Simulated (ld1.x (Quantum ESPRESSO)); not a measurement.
**Building the PAW potential for dysprosium (PBEsol, scalar-relativistic).**

ld1.x (Quantum ESPRESSO) 7.5 input, shortened:

```
&input
   title='Dy', zed=66., rel=1, dft='PBESOL', iswitch=3,
   config='[Xe] 4f10 5d0 6s2 6p0'
 /
 &inputp
   pseudotype=3, lpaw=.true., tm=.true., lloc=-2, rcloc=1.60,
   nlcc=.true., new_core_ps=.true.,
   which_augfun='GAUSS', rmatch_augfun=0.50
 /
8
5S  1  0   2.00   0.00  1.70  1.80  0.0
6S  2  0   2.00   0.00  1.70  1.80  0.0
5P  2  1   6.00   0.00  2.60  3.00  0.0
6P  3  1   0.00   0.00  2.60  3.00  0.0
5D  3  2   0.00   0.00  2.75  3.05  0.0
5D  3  2   0.00   1.80  2.75  3.05  0.0
4F  4  3  10.00   0.00  0.70  1.00  0.0
4F  4  3   0.00   1.45  0.70  1.00  0.0
 &test
   configts(1)='4f10 5s2 5p6 5d0 6s2 6p0'
 /
```

What the tests gave:

| Property | Result |
| --- | --- |
| Configuration tests | test run stopped at test 1 of 7 (negative rho) |
| Lowest eigenvalue of the overlap operator | -0.62 (d channel); it is negative, so in a basis up to 400 Ry S is not positive definite and the file is unfit for use |

The ghost test of this file was not conclusive. Its overlap operator is not positive definite in a basis up to 400 Ry (lowest eigenvalue p -0.47, d -0.62), so the file is unfit for use: the generalised eigenproblem breaks down once the basis is large enough, and its test numbers describe a broken file.

Generation and tests took about 3.4 s on one core of a shared server CPU.
